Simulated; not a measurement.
Np IV, 90 electrons, occupied as [Rn] 5f4.

Method: scalar-relativistic Kohn-Sham, exchange-only B88, spin-polarised, spherical densities, finite nucleus; open shells are filled with parallel spins first (spin-orbit coupling, left out, can overturn this in heavy ions); Fermi nuclear charge, rms radius 5.7436 fm; computed with a radial shooting solver on a logarithmic mesh with Libxc functionals.

Energy parts (hartree):
total: -28743.2895
kinetic: 33916.1710
electron-nucleus: -72785.9758
Hartree: 10603.1411
exchange: -476.6258

Orbitals (lengths in bohr, moments of r in powers of bohr; <r^-3> diverges for s and p1/2; r(90%) holds 90 % of the orbital's charge):
1s down: occ. 1; eigenvalue (hartree) -4375.234; r(90%) 0.0249; <1/r> 125.0; <r^4> 1.850e-07
1s up: occ. 1; eigenvalue (hartree) -4375.234; r(90%) 0.0249; <1/r> 125.0; <r^4> 1.850e-07
2s up: occ. 1; eigenvalue (hartree) -822.2452; r(90%) 0.0882; <1/r> 29.47; <r^4> 0.00002520
2s down: occ. 1; eigenvalue (hartree) -822.2450; r(90%) 0.0882; <1/r> 29.47; <r^4> 0.00002520
2p up: occ. 3; eigenvalue (hartree) -681.2127; r(90%) 0.0862; <r^-3> 49740; <1/r> 24.49; <r^4> 0.00002316
2p down: occ. 3; eigenvalue (hartree) -681.2125; r(90%) 0.0862; <r^-3> 49740; <1/r> 24.49; <r^4> 0.00002316
3s up: occ. 1; eigenvalue (hartree) -208.9831; r(90%) 0.214; <1/r> 10.86; <r^4> 0.0008881
3s down: occ. 1; eigenvalue (hartree) -208.9687; r(90%) 0.214; <1/r> 10.86; <r^4> 0.0008880
3p up: occ. 3; eigenvalue (hartree) -169.9154; r(90%) 0.224; <r^-3> 12120; <1/r> 9.458; <r^4> 0.001067
3p down: occ. 3; eigenvalue (hartree) -169.9004; r(90%) 0.224; <r^-3> 12120; <1/r> 9.459; <r^4> 0.001066
3d up: occ. 5; eigenvalue (hartree) -136.4525; r(90%) 0.211; <r^-3> 1334; <1/r> 8.765; <r^4> 0.0008246
3d down: occ. 5; eigenvalue (hartree) -136.4409; r(90%) 0.211; <r^-3> 1334; <1/r> 8.765; <r^4> 0.0008244
4s up: occ. 1; eigenvalue (hartree) -54.21180; r(90%) 0.450; <1/r> 4.743; <r^4> 0.01785
4s down: occ. 1; eigenvalue (hartree) -54.20219; r(90%) 0.450; <1/r> 4.742; <r^4> 0.01785
4p up: occ. 3; eigenvalue (hartree) -41.44717; r(90%) 0.490; <r^-3> 3204; <1/r> 4.163; <r^4> 0.02491
4p down: occ. 3; eigenvalue (hartree) -41.43910; r(90%) 0.490; <r^-3> 3203; <1/r> 4.163; <r^4> 0.02490
4d up: occ. 5; eigenvalue (hartree) -28.75548; r(90%) 0.520; <r^-3> 322.1; <1/r> 3.760; <r^4> 0.03122
4d down: occ. 5; eigenvalue (hartree) -28.74661; r(90%) 0.520; <r^-3> 322.0; <1/r> 3.760; <r^4> 0.03119
4f up: occ. 7; eigenvalue (hartree) -15.37505; r(90%) 0.538; <r^-3> 72.28; <1/r> 3.418; <r^4> 0.03543
4f down: occ. 7; eigenvalue (hartree) -15.36089; r(90%) 0.537; <r^-3> 72.28; <1/r> 3.418; <r^4> 0.03532
5s up: occ. 1; eigenvalue (hartree) -12.77067; r(90%) 0.922; <1/r> 2.145; <r^4> 0.3190
5s down: occ. 1; eigenvalue (hartree) -12.71944; r(90%) 0.920; <1/r> 2.150; <r^4> 0.3163
5p up: occ. 3; eigenvalue (hartree) -8.80667; r(90%) 1.05; <r^-3> 765.0; <1/r> 1.847; <r^4> 0.5280
5p down: occ. 3; eigenvalue (hartree) -8.73782; r(90%) 1.04; <r^-3> 771.2; <1/r> 1.853; <r^4> 0.5226
5d up: occ. 5; eigenvalue (hartree) -4.67428; r(90%) 1.26; <r^-3> 62.78; <1/r> 1.534; <r^4> 1.079
5d down: occ. 5; eigenvalue (hartree) -4.58670; r(90%) 1.25; <r^-3> 63.48; <1/r> 1.540; <r^4> 1.069
6s up: occ. 1; eigenvalue (hartree) -2.67007; r(90%) 2.02; <1/r> 0.9227; <r^4> 7.384
6s down: occ. 1; eigenvalue (hartree) -2.57466; r(90%) 2.04; <1/r> 0.9156; <r^4> 7.627
6p up: occ. 3; eigenvalue (hartree) -1.70149; r(90%) 2.50; <r^-3> 128.6; <1/r> 0.7407; <r^4> 16.89
6p down: occ. 3; eigenvalue (hartree) -1.62640; r(90%) 2.54; <r^-3> 123.2; <1/r> 0.7291; <r^4> 17.94
5f up: occ. 4; eigenvalue (hartree) -0.98572; r(90%) 2.15; <r^-3> 6.415; <1/r> 0.9831; <r^4> 9.598
5f down: occ. 0; eigenvalue (hartree) -0.89255; r(90%) 2.22; <r^-3> 6.285; <1/r> 0.9697; <r^4> 11.20
6d up: occ. 0; eigenvalue (hartree) -0.81135; r(90%) 3.70; <r^-3> 6.311; <1/r> 0.5021; <r^4> 79.27
7s up: occ. 0; eigenvalue (hartree) -0.80222; r(90%) 4.57; <1/r> 0.3908; <r^4> 190.6
7s down: occ. 0; eigenvalue (hartree) -0.77704; r(90%) 4.65; <1/r> 0.3836; <r^4> 204.6
6d down: occ. 0; eigenvalue (hartree) -0.77053; r(90%) 3.81; <r^-3> 5.740; <1/r> 0.4862; <r^4> 89.24
7p up: occ. 0; eigenvalue (hartree) -0.58356; r(90%) 5.68; <r^-3> 23.75; <1/r> 0.3138; <r^4> 452.5

The highest occupied level is 5f up at -26.823 eV. The density falls to 0.001 e/bohr^3 at r = 3.57 bohr. The electron density at the nucleus is 7.47e+06 e/bohr^3 (large components only). Summed over all electrons, <r^2> = 51.90 bohr^2, which gives a Langevin (diamagnetic) susceptibility term of -41.1 x 10^-6 cm^3/mol.

Timing: the run behind this took 0.27 s (wall time) on one thread (processor not recorded).
